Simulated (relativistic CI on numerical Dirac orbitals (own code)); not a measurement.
Crystal-field levels of Md²⁺, 5f13

Calculated by Dirac-Coulomb-Breit CI, orbitals from a KLI potential per configuration, a model potential for QED, one configuration in a parametric crystal field, unscaled Slater integrals (own radial code).

Field parameters in Wybourne normalisation; cubic f-shell fields have B⁴₄ = √(5/14) B⁴₀ and B⁶₄ = −√(7/2) B⁶₀. The field is a parameter set, without covalency.

S and J are read from ⟨S²⟩ = S(S + 1) and ⟨J²⟩ = J(J + 1) of each level; they are not fictitious spins.

Oh, B40 = -1900, B60 = 1180 cm⁻¹, the lowest 5 levels:

```tsv
E (cm⁻¹)	Degeneracy	Irrep	S	J
0.0	2	Γ7	0.50	3.50
724	2	Γ6	0.50	3.50
922	4	Γ8	0.50	3.50
16399	2	Γ7	0.50	2.50
16899	4	Γ8	0.50	2.50
```

Principal g values of the ground doublet: 3.49, 3.49, 3.49.

C2v, B20 = 620, B22 = -180, B40 = 1200, B42 = 460, B44 = 600, B60 = -950, B62 = -300, B64 = 130, B66 = 930 cm⁻¹, the lowest 7 levels:

```csv
E (cm⁻¹),Degeneracy,S,J
0.0,2,0.50,3.50
81.4,2,0.50,3.50
312,2,0.50,3.50
671,2,0.50,3.50
16047,2,0.50,2.50
16378,2,0.50,2.50
16585,2,0.50,2.50
```

Principal g values of the ground doublet: 0.58, 0.95, 6.97.

D4h, B20 = 220, B40 = 1940, B44 = 1150, B60 = -720, B64 = -50 cm⁻¹, the lowest 7 levels:

```csv
E (cm⁻¹),Degeneracy,Irrep,S,J
0.0,2,Γ6,0.50,3.50
214,2,Γ7,0.50,3.50
331,2,Γ6,0.50,3.50
805,2,Γ7,0.50,3.50
16170,2,Γ6,0.50,2.50
16273,2,Γ7,0.50,2.50
16779,2,Γ7,0.50,2.50
```

Principal g values of the ground doublet: 1.73, 3.14, 3.14.

The next free-ion level lies 16062 cm⁻¹ above the lowest; the field splits the ground level into components whose J stays near 7/2 as long as their spread is small against that gap.

Levels of this model without a field, named by their leading LS term: 2F°_7/2 0, 2F°_5/2 16062 cm⁻¹.
